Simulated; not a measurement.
Consider the redistribution: `[CH3][Al]([OH])[O][SiH3]` + `C[NH][AlH][Cl]` → `[SiH3][NH][AlH][Cl]` + `C[O][Al]([CH3])[OH]`.

Calculated with an electronic-structure code (gas phase, PBE0-D4/def2-TZVP geometries, no zero-point term in ΔE). CCSD(T)/CBS is the MP2 limit (def2-TZVPP, def2-QZVPP) plus CCSD(T) − MP2 in def2-TZVPP, frozen cores. DFT in def2-TZVPP. B3LYP here is the variant with VWN-RPA as its local correlation; programs differ in this. HSE06 is defined as in plane-wave codes. One conformer a species, not always the lowest.

| level | ΔE (kJ/mol) | difference from CCSD(T)/CBS |
| --- | --- | --- |
| r2SCAN-D4 | 77.0 | -2.1 |
| B3LYP-D4 | 77.5 | -1.6 |
| HSE06-D4 | 74.8 | -4.3 |
| revPBE | 73.2 | -5.9 |
| r2SCAN0 | 78.9 | -0.2 |
| CAM-B3LYP | 80.6 | 1.5 |
| RPA@PBE/def2-TZVPP | 75.7 | -3.4 |
| HF/def2-SVP | 79.0 | -0.1 |
| MP2/def2-SVP | 76.5 | -2.6 |
| SCS-MP2/def2-TZVPP | 81.1 | 2.0 |
| CCSD(T)/CBS | 79.1 | 0 |

Largest T1 diagnostic among the species: 0.012.

In def2-TZVPP, CCSD(T) changes the Hartree–Fock value by −6.6 kJ/mol (the triples alone add −1.6 kJ/mol) and MP2 changes it by −4.0 kJ/mol. At CCSD(T), def2-SVP lies −5.3 kJ/mol from the extrapolated value and def2-TZVPP −0.8 kJ/mol.

CCSD(T)/CBS has its own doubt, a few kJ/mol and more with outer-core shells, so smaller differences from it don't rank the levels.

Wall-clock times of runs on species here (9 to 12 atoms): CCSD(T)/def2-SVP single point (4 runs), 3.7 to 5 s each; PBE0-D4/def2-TZVP vibrational analysis (4 runs), 2.2 to 4.2 min each. They ran on 2 to 4 threads of various Arm Neoverse and Intel Xeon processors (where recorded). Some hosts were shared, so the times are rough. The program was a development build.
